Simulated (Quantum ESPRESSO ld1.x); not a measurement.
Bk82+, configuration [Ne] 3s2 3p3.

Method: Dirac Kohn-Sham, LDA (Slater exchange, VWN5 correlation), spin-unpolarised, spherical densities, point nucleus; open shells fill j = l - 1/2 first; computed with ld1.x of Quantum ESPRESSO 7.5.

Energy parts (eV):
total: -626700
kinetic: 849685
electron-nucleus: -1518045
Hartree: 47772
exchange-correlation: -6112

Orbitals (lengths in bohr, moments of r in powers of bohr; r(max) is where P^2 peaks):
| orbital | occ. | eigenvalue (eV) | <r^2> | <1/r> | r(max) |
|---|---|---|---|---|---|
| 1s1/2 | 2 | -139912.065 | 0.0002239 | 136.1 | 0.0074 |
| 2s1/2 | 2 | -32830.184 | 0.003210 | 35.14 | 0.044 |
| 2p1/2 | 2 | -32064.806 | 0.002181 | 34.91 | 0.032 |
| 2p3/2 | 4 | -26964.119 | 0.003286 | 24.50 | 0.041 |
| 3s1/2 | 2 | -13140.652 | 0.01868 | 13.63 | 0.121 |
| 3p1/2 | 2 | -12862.886 | 0.01642 | 13.50 | 0.112 |
| 3p3/2 | 1 | -11471.865 | 0.02096 | 10.62 | 0.128 |
| 3d3/2 | 0 | -11147.444 | 0.01502 | 10.46 | 0.097 |
| 3d5/2 | 0 | -10852.644 | 0.01618 | 9.918 | 0.101 |
| 4s1/2 | 0 | -6946.492 | 0.06537 | 7.010 | 0.243 |
| 4p1/2 | 0 | -6829.071 | 0.06176 | 6.951 | 0.235 |
| 4p3/2 | 0 | -6274.858 | 0.07360 | 5.812 | 0.259 |

The highest occupied level is 3p3/2 at -11471.9 eV. Summed over all electrons, <r^2> = 0.1155 bohr^2, which gives a Langevin (diamagnetic) susceptibility term of -0.0915 x 10^-6 cm^3/mol. For comparison, the ionisation energy in NIST's Atomic Spectra Database is 11550 eV (theoretical). In exact Kohn-Sham theory the highest level is minus the ionisation energy, but local and semilocal functionals leave it too shallow, through self-interaction and a potential that decays too fast; potentials with the right tail come closer. The density falls to 0.001 e/bohr^3 at r = 0.41 bohr.

Beside tabulated values, note that spin-unpolarised runs miss the spin-polarisation part of the exchange energy of open shells.

Cost: the run behind this took 0.65 s on one thread (processor not recorded).
